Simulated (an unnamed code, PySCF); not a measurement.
C5H5In, triplet, at the geometry of the source list (the spin is typed, not shown lowest) (all electrons, no relativity), with bond 10-5 at 1.4 times its length. Base run: PySCF with CASSCF(2,3)/STO-3G.

Here is a job for PySCF.
```python
from pyscf import gto, scf, mcscf
import numpy

mol = gto.M(
    atom='''
In    1.51700000    0.15580000   -1.53390000
C     0.36560000   -1.04350000    0.48170000
C    -0.63640000   -0.89790000   -0.49170000
C    -0.91460000    0.47180000   -0.62790000
C    -0.08520000    1.17330000    0.26260000
C     0.70600000    0.23700000    0.94820000
H     0.71730000   -1.97930000    0.89070000
H    -1.18230000   -1.70200000   -0.96410000
H    -1.71350000    0.89880000   -1.21650000
H    -0.15898000    2.65464000    0.55898000
H     1.36420000    0.45460000    1.77650000
''',
    basis='sto-3g',
    spin=2,
    verbose=4,
)

mf = scf.ROHF(mol)
mf.kernel()
mc = mcscf.CASSCF(mf, 3, 2)
mc.fix_spin_(ss=2.0)
mc.kernel()
occ = numpy.linalg.eigvalsh(mc.fcisolver.make_rdm1(mc.ci, mc.ncas, mc.nelecas))[::-1]
ss = mc.fcisolver.spin_square(mc.ci, mc.ncas, mc.nelecas)[0]
print('natural occupations', occ.round(4), ' <S^2>', round(ss, 4))
```

Programs used: unnamed code, PySCF; a row that names a program was run with it.

Each row names what was changed in the base input (with any setting that the change needs).

```csv
change,ΔE vs base (kcal/mol),natural occupations,<S^2> of the state
base,0.000,1.00 1.00 0.00,2.00
"code = unnamed; correction = SC-NEVPT2, all electrons",-200.9,-,-
fix_spin_ = off,0.000,1.00 1.00 0.00,2.00
"active space = 4 electrons, 4 orbitals",-11.31,1.95 1.00 1.00 0.05,2.00
"active space = 6 electrons, 7 orbitals",[?],[?],2.00
orbitals = fixed (CASCI); correction = SC-NEVPT2,-201.0,1.00 1.00 0.00,2.00
"active space = 8 electrons, 9 orbitals",[?],[?],2.00
code = unnamed,0.021,-,-
"active space = 4 electrons, 5 orbitals",[?],[?],2.00
conv_tol = 1e-5,0.000,1.00 1.00 0.00,2.00
correction = SC-NEVPT2,-201.0,1.00 1.00 0.00,2.00
```

Q: Complete the blanks.

A: 
- active space = 6 electrons, 7 orbitals, ΔE vs base (kcal/mol): -32.05
- active space = 6 electrons, 7 orbitals, natural occupations: 1.94 1.93 1.00 0.99 0.07 0.05 0.02
- active space = 8 electrons, 9 orbitals, ΔE vs base (kcal/mol): -59.47
- active space = 8 electrons, 9 orbitals, natural occupations: 1.94 1.93 1.92 1.00 0.99 0.08 0.07 0.05 0.02
- active space = 4 electrons, 5 orbitals, ΔE vs base (kcal/mol): -13.26
- active space = 4 electrons, 5 orbitals, natural occupations: 1.95 1.00 1.00 0.05 0.01

Active orbitals are taken around the Fermi level unless the row says otherwise; CASSCF can end in different local minima, and two programs can end on different orbitals. State-averaged rows give the lowest state.

Open shells are given as the SCF converged; they aren't shown to be the lowest states, and a large step between rows can be another state.

The unnamed code warned in this series: the state or the total is in doubt.
